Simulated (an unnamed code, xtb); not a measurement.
Two isomers of C3H9FGe

Structure I is `CC[C@@H](F)[GeH3]`, a singlet and structure II is `C[C@@H](F)[CH2][GeH3]`, a singlet. Both are isolated molecules in the gas phase, relaxed with PBE-D3(BJ)/def2-SVP, each in the lowest conformer that the search found.

Quicker runs give these differences E(II) − E(I): GFN2-xTB −4.1 kcal/mol; HF/STO-3G −6.3 kcal/mol (at GFN2-xTB geometries); r2SCAN-D4/def2-SVP −7.2 kcal/mol (at GFN2-xTB geometries).

Problem. Estimate E(II) − E(I) at the level CCSD(T)/def2-SVP + ΔMP2/def2-TZVPP.

Solution. Calculated at CCSD(T)/def2-SVP + ΔMP2/def2-TZVPP: E(II) − E(I) = −7.9 kcal/mol, so structure II lies lower.

Level by level:

```tsv
level	geometry	E(II) − E(I) (kcal/mol)	departure from the last row (kcal/mol)	job, with rough time for the two
GFN2-xTB	GFN2-xTB	−4.1	+3.7	optimisation
HF/STO-3G	GFN2-xTB	−6.3	+1.5	single point, 0.4 s
r2SCAN-D4/def2-SVP	GFN2-xTB	−7.2	+0.7	single point, 2.7 s
PBE-D3(BJ)/def2-SVP	PBE-D3(BJ)/def2-SVP	−6.7	+1.2	optimisation, 21 s
HF/def2-SVP	PBE-D3(BJ)/def2-SVP	−9.1	−1.2	part of the CCSD(T) run
MP2/def2-SVP	PBE-D3(BJ)/def2-SVP	−8.5	−0.6	part of the CCSD(T) run
CCSD(T)/def2-SVP	PBE-D3(BJ)/def2-SVP	−8.1	−0.2	single point
CCSD(T)/def2-SVP + ΔMP2/def2-TZVPP	PBE-D3(BJ)/def2-SVP	−7.9		single point, 36 s
```

As drawn, both hold the same kinds of bond in the same numbers.

None of the levels shown reverses the order. The largest departure from CCSD(T)/def2-SVP + ΔMP2/def2-TZVPP is that of GFN2-xTB, 3.7 kcal/mol. The last row adds to CCSD(T) the change of the MP2 difference between the two basis sets, here +0.2 kcal/mol.

With thermal terms from frequencies at re-optimised GFN2-xTB minima (ideal gas, soft modes damped towards free rotors, one conformer each, 298.15 K, 1 atm): the zero-point term adds 0.0 kcal/mol; ΔH is −7.9 and ΔG −7.8 kcal/mol.

The correlated steps freeze 13 core orbitals; the filled d shell of Ge is correlated, in a basis made for valence electrons. Programs: unnamed code, xtb 6.7.1; the last row on 2 threads of Intel(R) Xeon(R) 6975P-C (Granite Rapids) on a shared host.
